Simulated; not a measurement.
Problem. The table gives one normalised radial function P(r) = r R(r) (large component) of No65+ in [Kr] 4d1 (r in bohr). All-electron calculation, Dirac Kohn-Sham, BLYP, spin-unpolarised, spherical densities, finite nucleus; open shells fill j = l - 1/2 first; Fermi nuclear charge, rms radius 5.9 fm (estimated from 0.836 A^(1/3) + 0.57 fm). Program: a radial shooting solver on a logarithmic mesh with Libxc functionals.

r            P
0.0005558   0.0000
0.0007903   0.0000
0.001133    0.0001
0.001611    0.0003
0.00229     0.0007
0.003283    0.0019
0.004668    0.0051
0.006637    0.0132
0.009513    0.0342
0.01353     0.0833
0.01939     0.1954
0.02757     0.4144
0.0392      0.7817
0.05618     1.2449
0.07989     1.4561
0.1145      0.8355
0.1628     -0.7403
0.2315     -2.1173
0.3318     -1.8245
0.4718     -0.6295
0.6709     -0.0718

Which n and l does it have? It may be an empty orbital.

Solution. n = 4, l = 2: the number of nodes gives n - l - 1 = 1, the rise at small r points to l (this Dirac orbital starts outside the nucleus as r^gamma with gamma = sqrt((l + 1)^2 - (Z/c)^2) = 2.91; the j = 5/2 orbital of l + 1 starts with the same power, but with a smaller coefficient, and then steepens), and the extent must fit the shell. The curve is that of 4d5/2; the two j differ most near the nucleus, where j = l - 1/2 has the larger amplitude, and in heavy atoms j = l - 1/2 is also the more compact. 4d5/2 (empty): eigenvalue -4357.2 eV, 1 radial node at r = 0.140 bohr, <r> = 0.265 bohr, 90 % of the charge inside 0.385 bohr.

The calculation behind this took 0.1 s on one thread (processor not recorded).
